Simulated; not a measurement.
`C[CH](C)[InH][CH](C)C` + `C[N](C)[Mg][SH]` → `C[CH](C)[In]([CH](C)C)[N](C)C` + `[MgH][SH]`  (redistribution)

Calculated with an electronic-structure code (gas phase, PBE0-D4/def2-TZVP geometries, no zero-point term in ΔE). CCSD(T)/CBS adds triple-zeta CCSD(T) − MP2 to the extrapolated MP2 energy (def2 sets, frozen cores). Functionals use def2-TZVPP. HSE06 is defined as in plane-wave codes. Elements past krypton have def2 core potentials. For In, Mg outer-core shells are correlated without core-valence functions, which leaves a few kJ/mol of doubt a bond. Each species was taken in one conformer, which may not be the lowest.

Problem. Is it downhill or uphill in electronic energy at CCSD(T)/CBS, and by how much? (An estimate is asked.)

Solution. The calculation gave: Uphill: ΔE = +4.1 kcal/mol.

Problem. What do these levels give: r2SCAN, r2SCAN0, HSE06, LC-ωPBE, RPA@PBE/def2-TZVPP, SCS-MP2/def2-TZVPP? (Estimate.)

Solution. Computed: r2SCAN 5.4, r2SCAN0 6.4, HSE06 6.5, LC-ωPBE 7.0, RPA@PBE/def2-TZVPP 2.7, SCS-MP2/def2-TZVPP 4.3 kcal/mol.

Largest T1 diagnostic among the species: 0.013.

From r2SCAN to r2SCAN0 (25 % exact exchange), in def2-TZVPP and without D4, ΔE moves by +1.0 kcal/mol. In def2-TZVPP, CCSD(T) changes the Hartree–Fock value by −5.1 kcal/mol (the triples alone add −1.2 kcal/mol) and MP2 changes it by −5.1 kcal/mol. The D4 term adds −3.0 kcal/mol with B3LYP and −1.9 kcal/mol with PBE0; it sums over pairs of atoms, weighted by their polarisabilities, and B3LYP, whose exchange is more repulsive, gets the larger term.

B3LYP here is the variant with VWN-RPA as its local correlation; programs differ in this.

Wall times of runs on species here (4 to 30 atoms): PBE0-D4/def2-TZVPP single point (4 runs), 0.7 to 7.5 s each on 2 to 10 threads, plus one NVIDIA H100 GPU for 2 of the runs; CCSD(T)/def2-TZVPP single point (4 runs), 2.3 s to 3.3 min each on 2 to 10 threads, plus one NVIDIA H100 GPU for 2 of the runs. The processor wasn't recorded. Some GPUs were shared with other jobs. The program was a development build.
